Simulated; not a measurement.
Reactions of C3H4O2, SMILES `C=CC(=O)O`.

Isolated molecules relaxed with PBE0-D4/def2-TZVP; ΔE leaves out vibrations. CCSD(T)/CBS is the MP2 limit (def2-TZVPP, def2-QZVPP) plus CCSD(T) − MP2 in def2-TZVPP, frozen cores. This one scheme is used for every species, atoms too. No spin–orbit coupling; open shells (•) take unrestricted orbitals. Spin–orbit coupling would lower the free atoms: a little for C, O. Each species was taken in one conformer, which may not be the lowest.

```json
{"reaction": "`C=CC(=O)O` → `O=C1CCO1`", "CCSD(T)/CBS(def2) (eV)": "?"}
{"reaction": "`C=CC(=O)O` → `O=C/C=C\\O`", "CCSD(T)/CBS(def2) (eV)": "?"}
{"reaction": "`C=CC(=O)O` → `OC1=COC1`", "CCSD(T)/CBS(def2) (eV)": "2.33"}
{"reaction": "`C=CC(=O)O` + ethanol → `C=CC(=O)OCC` + H₂O", "CCSD(T)/CBS(def2) (eV)": "?"}
{"reaction": "`C=CC(=O)O` → 3 C• + 4 H• + 2 O•", "CCSD(T)/CBS(def2) (eV)": "41.14"}
{"reaction": "`C=CC(=O)O` + NH₃ → `C=CC(N)=O` + H₂O", "CCSD(T)/CBS(def2) (eV)": "-0.02"}
{"reaction": "`C=CC(=O)O` + acetylene → `C#CC(=O)O` + ethylene", "CCSD(T)/CBS(def2) (eV)": "0.25"}
{"reaction": "`C=CC(=O)O` → `O=CC1CO1`", "CCSD(T)/CBS(def2) (eV)": "1.66"}
{"reaction": "`C=CC(=O)O` + `C=CCS` → `C=CCSC=C` + `O=CO`", "CCSD(T)/CBS(def2) (eV)": "0.22"}
{"reaction": "`C=CC(=O)O` + `C[SiH2]N` → `C=CN[SiH2]C` + `O=CO`", "CCSD(T)/CBS(def2) (eV)": "0.36"}
```

Question: Fill in the missing values. (Estimate.)

Answer: Computed: `C=CC(=O)O` → `O=C1CCO1`: +0.40 eV; `C=CC(=O)O` → `O=C/C=C\O`: +0.47 eV; `C=CC(=O)O` + ethanol → `C=CC(=O)OCC` + H₂O: -0.21 eV.

Largest T1 diagnostic: 0.018, for `O=C/C=C\O`.

Wall times of runs on species here (3 to 15 atoms): PBE0-D4/def2-TZVPP single point (18 runs), 0.2 to 3.1 s each on 2 to 4 threads, plus one NVIDIA H100 GPU for 3 of the runs; PBE0-D4/def2-TZVP vibrational analysis (15 runs), 0.8 s to 2.3 min each on 2 to 4 threads. They ran on various AMD EPYC and Arm Neoverse processors (where recorded). Some hosts and some GPUs were shared with other jobs. The program was a development build.
